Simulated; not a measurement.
Values are calculated unless marked as measured or tabulated.
Ionisation of Pa+, [Rn] 5f2 7s2, to Pa2+, [Rn] 5f2 6d1, under several functionals. Scalar-relativistic Kohn-Sham, spin-unpolarised, spherical densities, finite nucleus; a radial shooting solver on a logarithmic mesh with Libxc functionals. Known Delta-SCF values: OLYP 12.558 eV; exchange-only PBE 12.691 eV. What does exchange-only LDA give, and what is its highest occupied eigenvalue?

Answer. 12.571 eV by Delta-SCF; the 5f eigenvalue is -8.317 eV. NIST: 11.9 eV (semi-empirical).

Beside tabulated values, note that spin-unpolarised runs miss the spin-polarisation part of the exchange energy of open shells, and scalar-relativistic runs lack spin-orbit coupling.

Run times: 22 timed runs behind this took 0.15 to 0.21 s of wall time each (median 0.18 s), on one thread (processor not recorded).
